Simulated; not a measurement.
Consider the formal exchange of groups at the Si–C bond: `COC(=O)[SiH3]` + `C=CB(C)N` → `C=CB(N)[SiH3]` + `COC(C)=O`.

Isolated molecules relaxed with PBE0-D4/def2-TZVP; ΔE leaves out vibrations. CCSD(T)/CBS is the MP2 limit (def2-TZVPP, def2-QZVPP) plus CCSD(T) − MP2 in def2-TZVPP, frozen cores. Functionals use def2-TZVPP. Each species was taken in one conformer, which may not be the lowest.

```tsv
level	ΔE (kcal/mol)
r2SCAN-D4	4.7
SCS-MP2/def2-TZVPP	5.5
SCS-MP2/def2-QZVPP	5.9
CCSD/CBS(def2)	5.0
```

(1) What does CCSD(T)/CBS give? (Estimate.)

Largest T1 diagnostic among the species: 0.016.

Answers

(1) The program gave: +5.2 kcal/mol. The listed levels differ from it by -0.5, 0.3, 0.7, -0.2 kcal/mol.

From PBE to PBE0 (25 % exact exchange), in def2-TZVPP and without D4, ΔE moves by −0.7 kcal/mol.

CCSD(T)/CBS has its own doubt, a few kJ/mol and more with outer-core shells, so smaller differences from it don't rank the levels.

Wall times of runs on species here (11 to 13 atoms): PBE0-D4/def2-TZVPP single point (4 runs), 1.4 to 3.5 s each; CCSD(T)/def2-TZVPP single point (4 runs), 37 s to 2.8 min each. They ran on 4 threads of various Arm Neoverse and Intel Xeon processors. The hosts were shared, and the program was a development build.
